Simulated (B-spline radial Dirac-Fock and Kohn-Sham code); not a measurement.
**Cm: L3-M23M23 lines in intermediate coupling**

System: the free curium atom, configuration [Rn] 5f8 7s2 (an excited configuration).

The run's input, task.json:

```json
{"items": [{
  "Z": 96,
  "q": 0,
  "cfg": [[1, 0, 2], [2, 0, 2], [2, 1, 6], [3, 0, 2], [3, 1, 6], [3, 2, 10], [4, 0, 2], [4, 1, 6], [4, 2, 10], [4, 3, 14], [5, 0, 2], [5, 1, 6], [5, 2, 10], [5, 3, 8], [6, 0, 2], [6, 1, 6], [7, 0, 2]],
  "A": 247,
  "rrms": 5.8153,
  "do": ["binding", "quiet", "double"]
}]}
```

Run with: `python xray_run.py task.json out`

These are calculated numbers from a B-spline atomic structure program; the model is ΔSCF Dirac-Fock with Breit, self-energy and vacuum polarisation, finite nucleus, configuration average. The two-hole levels come from diagonalising the Coulomb interaction among the jj configurations; intensities are independent-particle Coulomb rates. Kinetic energies are from the vacuum level. Correlation energy is missing from these numbers. Open outer shells are spectators and are not coupled to the holes.

```tsv
kinetic energy (eV)	J	leading jj holes (weight)	leading LS term (weight)	intensity (%)
6964.6	0	M2M2 (1.00)	³P0 (0.66)	0.0
8079.1	2	M2M3 (1.00)	¹D2 (0.67)	33.4
8092.0	1	M2M3 (1.00)	³P1 (1.00)	14.6
9166.7	0	M3M3 (1.00)	¹S0 (0.66)	12.3
9192.6	2	M3M3 (1.00)	³P2 (0.67)	39.7
```

The strongest line, by its leading LS label ³P2, lies at 9192.6 eV. The mean weight of the leading component is 1.00 in jj and 0.73 in LS coupling, so jj labels describe these levels better.
